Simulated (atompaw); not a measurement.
## Pseudopotential generation for hafnium: PAW (atompaw), PBE, scalar-relativistic.

The input file (atompaw 4.2.0.5):

```
Hf 72
GGA-PBE scalarrelativistic loggrid 2001 logderivrange -7 5 301
6 6 5 4 0 0
6 1 0
5 2 2
0 0 0
c
c
c
c
v
v
c
c
c
v
v
c
c
v
c
2
3.00 2.90 2.90 3.00
n
n
y
2.65
n
custom rrkj gramschmidtortho gaussian
3 -0.5 troulliermartins
1.40
1.55
2.15
3.00
3.00
3.00
PWSCFOUT
UPFDX 0.0125d0 UPFXMIN -7.d0 UPFZMESH 72.d0
END
```

Command:

```bash
atompaw < Hf.input > Hf.log
```

The program printed (summary file):

```
[... start of the log left out ...]
   Valence                  :     -695.66997179153486

 PAW parameters:
       lmax =            2
         rc =    3.0044654809515108
        irc =         1520
   rc_shape =    2.9036925835475049
    rc_vloc =    2.9036925835475049
    rc_core =    3.0044654809515108
   Vloc: Norm-conserving Troullier-Martins with l= 3;e=  -5.0000E-01
   Projector type: RRKJ pseudization + Gram-Schmidt ortho.
   Gaussian compensation charge shape with gausstol =   1.0000E-04

 Number of basis functions     6
 No.   n  nodes  l      Energy         Cp coeff         Occ
  1    5    4    0   -0.4925597E+01  0.1000000E+01  0.2000000E+01
  2    6    5    0   -0.3754637E+00  0.7109144E-01  0.2000000E+01
  3    5    3    1   -0.2614641E+01  0.1000000E+01  0.6000000E+01
  4    6    4    1   -0.1026114E+00  0.7852992E+00  0.0000000E+00
  5    5    2    2   -0.1976344E+00  0.1000000E+01  0.2000000E+01
  6  999    3    2    0.2650000E+01  0.1320571E+02  0.0000000E+00

 Eigenvalues of overlap operator (in the basis of projectors):
    1       -3.91934707E+00
    2        4.17225582E-01
    3        4.41860021E-01
    4        1.39311854E+00
    5        6.19196656E+02
    6        8.99532379E+03

The overlap operator has at least one negative eigenvalue!
It might be not positive definite...
Program is stopping.
This probably means that your projectors are too similar
or that your PAW basis is incomplete.
Advice: try to change your input parameters (f.i. : reference energies).
```

The run stopped because the overlap operator built from these waves and projectors is not positive definite.

The run took about 23 s on one core of a shared server CPU.
